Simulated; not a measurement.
Reactions of CH8N2Si2 (`C=N[SiH2]N[SiH3]`).

Computed with an electronic-structure code on PBE0-D4/def2-TZVP structures; ΔE is electronic, products minus reactants. CCSD(T)/CBS adds triple-zeta CCSD(T) − MP2 to the extrapolated MP2 energy (def2 sets, frozen cores). This one scheme is used for every species. Functionals use def2-TZVPP. B3LYP here is the variant with VWN-RPA as its local correlation; programs differ in this. Elements past krypton have def2 core potentials. For Br, Sn outer-core shells are correlated without core-valence functions, which leaves a few kJ/mol of doubt a bond. Scalar relativity is left out up to krypton. Each species was taken in one conformer, which may not be the lowest.

```tsv
reaction	ωB97M-V (kJ/mol)	B3LYP-D4 (kJ/mol)	ωB97X-V (kJ/mol)	PBE-D4 (kJ/mol)	CCSD(T)/CBS(def2) (kJ/mol)
`C=N[SiH2]N[SiH3]` + `O[SiH3]` → `[SiH3]N[SiH2]O[SiH3]` + `C=N`	-79	-81	-80	-72	-81
`C=N[SiH2]N[SiH3]` + H–F → `F[SiH2]N[SiH3]` + `C=N`	-108	-106	-109	-100	-105
`C=N[SiH2]N[SiH3]` → `N=C[SiH2][SiH2]N`	112	107	106	82	109
`C=N[SiH2]N[SiH3]` + `[OH][SnH3]` → `[SiH3][O][SnH3]` + `C=N[SiH2]N`	-50	-51	-51	-43	-51
`C=N[SiH2]N[SiH3]` + H₂ → `[SiH3]N[SiH3]` + `C=N`	30	32	27	30	30
`C=N[SiH2]N[SiH3]` + HBr → `[SiH3]N[SiH2]Br` + `C=N`	-59	-55	-59	-60	-61
`C=N[SiH2]N[SiH3]` + HCl → `C=N[SiH2]Cl` + `N[SiH3]`	-42	-41	-43	-46	-39
`C=N[SiH2]N[SiH3]` + `C=CCC` → `C=CC[SiH3]` + `C=N[SiH2]NC`	96	94	95	85	100
`C=N[SiH2]N[SiH3]` + H₂S → `[SiH3]N[SiH2]S` + `C=N`	-19	-17	-20	-26	-21
`C=N[SiH2]N[SiH3]` → `[SiH3][SiH]1NCN1`	103	111	91	76	105
```

Largest T1 diagnostic: 0.014, for `[OH][SnH3]`.

Wall-clock times of runs on species here (2 to 14 atoms): PBE-D4/def2-TZVPP single point (23 runs), 0.1 to 6 s each on 2 to 4 threads, plus one NVIDIA H100 GPU for one of the runs; PBE0-D4/def2-TZVP vibrational analysis (18 runs), 0.15 s to 3.5 min each on 2 to 4 threads, plus one NVIDIA H100 GPU for one of the runs. They ran on various AMD EPYC, Arm Neoverse and Intel Xeon processors (where recorded). Some hosts and some GPUs were shared, so the times are rough. The program was a development build.
